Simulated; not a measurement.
C6H18ClN3Ti, SMILES `C[N](C)[Ti]([Cl])([N](C)C)[N](C)C`. The species carries charge 0 and has multiplicity 1. Correlated methods include outer-core shells of Ti, which these sets cover unevenly. Scalar relativity is left out up to krypton.

Cartesian coordinates in Å:
```
C 2.679 -1.042 0.039
N 1.520 -0.545 -0.667
C 1.484 -0.946 -2.047
Ti 0.384 0.568 0.332
Cl 1.531 2.260 1.321
N -0.931 1.217 -0.839
C -2.348 0.982 -0.901
C -0.472 2.178 -1.817
N -0.481 -0.513 1.599
C -1.309 0.191 2.553
C -0.419 -1.929 1.841
H 3.613 -0.685 -0.417
H 2.704 -2.141 0.045
H 2.677 -0.705 1.081
H 0.596 -0.543 -2.537
H 2.371 -0.594 -2.592
H 1.457 -2.041 -2.142
H -2.646 0.256 -0.143
H -2.918 1.908 -0.738
H -2.643 0.587 -1.884
H 0.608 2.339 -1.729
H -0.959 3.153 -1.684
H -0.675 1.834 -2.842
H -2.348 -0.166 2.521
H -0.938 0.063 3.579
H -1.319 1.266 2.344
H 0.219 -2.413 1.101
H -1.417 -2.387 1.781
H -0.020 -2.150 2.842
```

(1) Give the diagnostics of a CCSD(T)/def2-TZVPP run (frozen core). (Best estimate.)

Results:

(1) The program gave: T1 = 0.0223, largest single amplitude 0.068, largest double 0.018, (T) share of the correlation energy 4.8 %, 14 CCSD cycles. The RHF solution is stable towards an unrestricted one. T1 lies over the customary mark of 0.02 for closed shells; compounds of d metals often pass it without a breakdown.
